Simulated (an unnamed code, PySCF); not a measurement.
Gas-phase reaction R1 + R2 → P1, each structure at its B3LYP-D3(BJ)/def2-TZVP stationary point, reached from a drawn start (curvature not checked).
R1: H6OSi2 (SMILES [SiH3]O[SiH3]), charge 0, multiplicity 1.
P1, H8O2Si2 (SMILES O.[SiH3]O[SiH3]) (charge 0, multiplicity 1):
```xyz
12

O     -0.141    -0.063     0.227
Si     1.460    -0.006     0.642
H      1.569     0.173     2.109
H      2.112    -1.265     0.236
H      2.086     1.143    -0.046
Si    -1.638     0.012     0.914
H     -2.540    -0.864     0.138
H     -1.568    -0.441     2.322
H     -2.134     1.406     0.869
H     -0.023    -0.327    -1.796
O      0.373    -0.345    -2.677
H      0.445     0.578    -2.938
```
R2, H2O (SMILES O) (charge 0, multiplicity 1, Z-matrix in Å and degrees):
```
O
H 1 0.9627
H 1 0.9627 2 105.24
```

P less R. No zero-point or thermal terms. One arrangement of each flexible species, with no search for the lowest. No counterpoise correction.

Correlated levels freeze the cores. CBS(a, b) extrapolates the correlation energy as X⁻³ and adds the Hartree–Fock energy of set b.

Codes used: unnamed code (Gaussian orbitals); PySCF for the D3/D4 terms. Each number belongs to the level named beside it.

Problem. Predict the reaction energy from wB97X-V/def2-TZVPPD.

Solution. -2.9 kcal/mol

Problem. Estimate the reaction energy that MP2/CBS(aug-cc-pV(T+d)Z, aug-cc-pV(Q+d)Z) + ΔCCSD(T)/aug-cc-pV(T+d)Z returns for this input.

Solution. -3.0 kcal/mol

Problem. Estimate the reaction energy that PBE-D4/def2-TZVPPD returns for this input.

Solution. -3.4 kcal/mol

The unnamed code is a program for electronic structure.
